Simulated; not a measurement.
Pu LXXIII, 22 electrons, occupied as [Ne] 3s2 3p5.75 3d4.25 (fractional occupations, a model configuration).

Calculated with a radial shooting solver on a logarithmic mesh with Libxc functionals: scalar-relativistic Kohn-Sham, r2SCAN, spin-unpolarised, spherical densities, finite nucleus; meta-GGA in the generalised Kohn-Sham scheme; Fermi nuclear charge, rms radius 5.8948 fm.

Energy parts (hartree):
part                       energy
total                 -23741.2391
kinetic                29057.0187
electron-nucleus      -55158.9417
Hartree                 2635.3790
exchange-correlation    -274.6952

Orbitals (lengths in bohr, moments of r in powers of bohr; <r^-3> diverges for s and p1/2; r(90%) holds 90 % of the orbital's charge):
| orbital | occ. | eigenvalue (hartree) | <r^4> | r(90%) | <r^-3> | <r> |
|---|---|---|---|---|---|---|
| 1s | 2 | -4705.494 | 1.746e-07 | 0.0245 | - | 0.01322 |
| 2s | 2 | -1053.887 | 0.00002302 | 0.0862 | - | 0.05518 |
| 2p | 6 | -905.7562 | 0.00002115 | 0.0844 | 52760 | 0.05161 |
| 3s | 2 | -401.1783 | 0.0006905 | 0.201 | - | 0.1374 |
| 3p | 5.75 | -358.9465 | 0.0007867 | 0.208 | 14400 | 0.1400 |
| 3d | 4.25 | -327.7829 | 0.0005563 | 0.192 | 1602 | 0.1257 |
| 4s | 0 | -205.5965 | 0.008455 | 0.372 | - | 0.2635 |
| 4p | 0 | -189.0747 | 0.01000 | 0.389 | 5565 | 0.2730 |

The highest occupied level is 3d at -8919.4 eV. The electron density at the nucleus is 7.972e+06 e/bohr^3 (large components only). The density falls to 0.001 e/bohr^3 at r = 0.47 bohr. Summed over all electrons, <r^2> = 0.2787 bohr^2, which gives a Langevin (diamagnetic) susceptibility term of -0.221 x 10^-6 cm^3/mol.

Time and hardware: the run behind this took 0.06 s on one thread (processor not recorded).
